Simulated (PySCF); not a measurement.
## Assignment exercise: C₆H₆BrN

Numbering as in the mapped SMILES `[NH2:1][c:2]1[cH:3][cH:4][cH:5][cH:6][c:7]1[Br:8]`; H(Xn) means a hydrogen on atom n.

Method: PBE0-D3(BJ)/def2-TZVP geometry, GIAO B97-2/pcSseg-2 shieldings, in PySCF 2.14.0 with density-fitted response routines (a single conformation, isolated molecule, relativity neglected, equivalent nuclei averaged).

Shifts are taken against calculated references (same method and geometry level): TMS for $^{13}$C and $^{1}$H.

Q: Assign these signals to the numbered atoms. $^{13}$C{$^{1}$H} NMR (computed): δ 152.6 (C), 140.3 (CH), 135.0 (CH), 127.2 (C), 123.6 (CH), 119.6 (CH).

A: 
| δ (ppm) | atoms | environment | reason |
| --- | --- | --- | --- |
| 152.6 | C2 | aromatic carbon bearing nitrogen | the electronegative substituent deshields the carbon that carries it |
| 140.3 | C6 | aromatic CH | – |
| 135.0 | C4 | aromatic CH | the aromatic region |
| 127.2 | C7 | aromatic carbon bearing bromine | – |
| 123.6 | C5 | aromatic CH | – |
| 119.6 | C3 | aromatic CH | resonance donation from the substituent shields this position |

Q: Assign these signals to the numbered atoms. $^{1}$H NMR (600 MHz, computed): δ 7.56 (d, 1H), 7.28 (m, 1H), 6.83 (m, 1H), 6.82 (d, 1H), 4.04 (br s, 2H).

A: 
7.56 → H(C6), hydrogen on an aromatic CH: aromatic region
7.28 → H(C4), hydrogen on an aromatic CH
6.83 → H(C5), hydrogen on an aromatic CH
6.82 → H(C3), hydrogen on an aromatic CH
4.04 → H(N1), hydrogen on an aniline-type nitrogen: exchangeable, gas-phase position

H(C5) and H(C3) lie closer than the usual error of such a calculation, so a measured spectrum could show them in the other order.

The calculation has no spin–orbit term, so carbons bonded to Br come out too deshielded (the heavy-atom effect is absent). Exchangeable OH/NH protons stand at their gas-phase positions; hydrogen bonding in a real sample shifts them, mostly to higher δ. Shifts are as computed. Against solution values, carbons near 30 ppm lie about +3 ppm off and those near 130 ppm about +7 ppm; carbons on Br a further +14 ppm. Of 1309 compounds with measured shifts, 239 miss one by over three times the rms of a fit or turn the order of signals round; such compounds aren't used in these exercises. Multiplicities follow the n + 1 count of equivalent neighbours, as no J values were calculated; m marks all less simple cases, F and P coupling included.

Run time: the B97-2/pcSseg-2 NMR shielding run behind this (14 atoms in its input) needed 4.1 min of wall time on 2 threads of Intel Xeon at 2.5 GHz, with a peak memory of 2.8 GiB. The host was shared with other jobs.
